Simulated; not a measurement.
CH6AlFOSi, SMILES `[CH3][AlH][SiH](O)F`. Charge 0, multiplicity 1.

```xyz
11

C     1.8370   -0.5040   -0.6358
Al    0.4866    0.9089   -0.5644
Si   -1.7060    0.4073    0.4861
O    -1.5935   -0.6594    1.7368
F    -2.6352   -0.2283   -0.6715
H     2.6563   -0.2731   -1.3205
H     1.4085   -1.4677   -0.9282
H     2.2755   -0.6480    0.3594
H     0.7943    2.3608   -1.1401
H    -2.4842    1.5352    1.0615
H    -1.0393   -1.4317    1.6166
```

(1) What are the harmonic wavenumbers in cm⁻¹ at PBE0-D4/def2-TZVP (finite differences of forces, unscaled)? (Estimate.)

(2) Is this a minimum?

(3) Give the ideal-gas thermochemistry at 298.15 K and 1 bar (rigid rotor, harmonic oscillator; point group C1, symmetry number 1).

(4) And at 400, 500, 600, 800 and 1000 K?

(5) Rotational constants (cm⁻¹)?

## Answers

(1) The program gave: 29, 36, 82, 121, 232, 293, 314, 369, 383, 559, 626, 651, 739, 769, 817, 840, 887, 917, 1215, 1436, 1442, 1900, 2207, 3028, 3100, 3131, 3923.

(2) Yes, all 27 modes are real.

(3) Zero-point energy 179.7 kJ/mol; H(298) − E = 205.8 kJ/mol; entropy 399.1 J/(mol·K), of which translation 167.3, rotation 116.4, vibration 115.4; G(298) − E = 86.8 kJ/mol. Modes under 100 cm⁻¹ are hindered rotations or soft bends, so the harmonic entropy is rough.

(4) 
```csv
T (K),H − E (kJ/mol),S (J/mol/K),G − E (kJ/mol)
400,220.1,440.4,44.0
500,236.0,475.7,-1.9
600,253.2,507.1,-51.0
800,290.7,560.9,-158.0
1000,331.2,606.1,-274.8
```

(5) 0.1508, 0.05345, 0.04771.

Wall-clock times of runs on this molecule (11 atoms): PBE0-D4/def2-TZVP vibrational analysis, 1.8 min; PBE0-D4/def2-TZVP relaxation, 2.3 min. They ran on 4 threads of Arm Neoverse V2. The hosts were shared with other jobs. The program was a development build.
